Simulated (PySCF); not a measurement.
Al(H)2(OH)(MeCN) (C2H6AlNO), SMILES CC#N.[AlH2][OH] (of its parts, which are bonded in the computed structure), neutral, multiplicity 1.

Geometry optimised at PBE-D3(BJ)/def2-SVP. The structure was generated by enumeration; whether it is a known compound was not checked.

The numbers are results of PBE/def2-TZVP run with PySCF, not measurements.

The molecule is in vacuum.

```json
{
  "total_energy": "-451.97153 hartree",
  "highest_occupied_level": "-5.74 eV",
  "lowest_empty_level": "-2.03 eV",
  "orbital_gap": "3.71 eV",
  "dipole_moment": "8.06 D",
  "quadrupole, principal values (traceless, Buckingham form, about the centre of nuclear charge)": "-11.93, -4.92, 16.85 D·Å",
  "mean_static_polarisability": "67.9 bohr³ (10.05 Å³)",
  "polarisability_principal_values": "54.3, 55.0, 94.2 bohr³"
}
```
